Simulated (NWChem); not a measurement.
Molecule: GaNH₃ClF₂; SMILES of its parts N.[F][Ga]([F])[Cl]

```xyz
8

Ga     0.1863    -0.2102     0.0000
F      0.6941    -1.0089     1.5024
F      0.6941    -1.0089    -1.5024
Cl     0.0458     1.9524     0.0000
N     -1.8041    -0.8177     0.0000
H     -1.9876    -1.3892    -0.8371
H     -1.9876    -1.3892     0.8371
H     -2.4442    -0.0114     0.0000
```
Atoms are numbered in this order, from 1.

Computed with NWChem. All runs use the structure optimised with PBE-D3(BJ)/def2-SVP. Total energies compare along this basis series because the functional is fixed.

```
level              basis functions  energy (Ha)  highest occupied level (eV)  orbital gap (eV)  dipole (D)
-----------------  ---------------  -----------  ---------------------------  ----------------  ----------
B3LYP/pcseg-1                  102   -2641.2730                        -8.71              7.55        6.45
B3LYP/aug-pcseg-1              159   -2641.2929                        -8.77              7.06        6.25
B3LYP/pcseg-2                  209   -2641.7384                        -8.72              7.28        6.36
B3LYP/def2-SVP                 107   -2640.9537                        -8.32              7.56        6.41
```
